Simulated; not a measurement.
Start from `[CH3][Sc]([CH3])[Cl]` and change one atom or group to get `[CH3][Sc]([CH3])[OH]`.

PBE0-D4/def2-TZVP geometries, multiplicity 1. Each molecule was computed in one conformer, which needn't be the lowest.

Scalar relativity is left out up to krypton.

```tsv
property	`[CH3][Sc]([CH3])[Cl]`
HOMO–LUMO gap (PBE0/def2-TZVPP) / eV	4.93
HOMO energy (PBE/def2-TZVPP) / eV	-5.85
size of the dipole moment (PBE/def2-TZVPP) / D	1.70
LUMO energy (PBE0/def2-TZVPP) / eV	-2.25
LUMO energy (B3LYP/def2-TZVPP) / eV	-2.66
HOMO energy (ωB97M-V/def2-TZVPP) / eV	-9.51
```

Task: What does the change do to each property? (An estimate is asked.)

Result: Computed: 
```csv
property,`[CH3][Sc]([CH3])[OH]`,shift
HOMO–LUMO gap (PBE0/def2-TZVPP) / eV,4.88,-0.05
HOMO energy (PBE/def2-TZVPP) / eV,-5.24,0.61
size of the dipole moment (PBE/def2-TZVPP) / D,1.54,-0.16
LUMO energy (PBE0/def2-TZVPP) / eV,-1.67,0.58
LUMO energy (B3LYP/def2-TZVPP) / eV,-2.09,0.57
HOMO energy (ωB97M-V/def2-TZVPP) / eV,-8.87,0.64
```

With PBE0 the HOMO rises by 0.63 eV and the LUMO rises by 0.58 eV, so the gap narrows by about 0.05 eV. PBE moves the HOMO by 0.61 eV and ωB97M-V by 0.64 eV. Dipoles are sizes alone; their direction can turn.

B3LYP here is the variant with VWN-RPA as its local correlation; programs differ in this.

Wall-clock times of runs on species here (10 to 11 atoms): PBE0-D4/def2-TZVPP single point (2 runs), 2.6 to 3.5 s each; B97M-V/def2-TZVPP single point (2 runs), 7.5 to 11 s each; PBE0-D4/def2-TZVP relaxation (2 runs), 23 s to 1.9 min each; PBE0-D4/def2-TZVP vibrational analysis (2 runs), 1.8 to 2.1 min each. They ran on 4 threads of Arm Neoverse V2. The hosts were shared with other jobs. The program was a development build.
